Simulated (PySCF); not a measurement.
Coordinates in bohr (charge 0 multiplicity 1):
```
Ac    0.0000    0.0000    0.5659
S     0.0000    0.0000   -4.1773
H     0.0000    0.0000    5.0763
```

Level of theory: PBE0 in PySCF with Ac Stuttgart RSC 1997 with ECP60, S def2-TZVP, H def2-TZVP; scalar-relativistic core potentials, no spin–orbit coupling; density-fitted integrals.

This geometry of HAcS is a stationary point at this level.

Q: What is the point group?

A: C∞v.

Q: Is it a minimum?

A: No: it has 2 imaginary modes (one degenerate set), at 368i cm⁻¹ (π).

Q: Which band is strongest in the infrared?

A: 1107 cm⁻¹ (σ+), 687 km/mol.

Q: Give the atomic charges and bond orders.

A: 
| atom | Mulliken | Löwdin | polar tensor | Mayer order to Ac1 |
| --- | --- | --- | --- | --- |
| Ac1 | 0.75 | 0.51 | 2.00 | – |
| S2 | -0.53 | -0.24 | -1.23 | 2.30 |
| H3 | -0.22 | -0.27 | -0.77 | 0.96 |

Stability towards spin polarisation was not tested. Other isomers or separated fragments may lie lower. At this level a singlet minimum of Cs symmetry lies 82 kJ/mol below this structure. With an element this heavy the missing spin–orbit coupling can shift these numbers.

Of two timed runs behind this (inputs of 3 atoms), the shorter took 44 s of wall time and the longer 89 s, on 4 threads (processor not recorded).
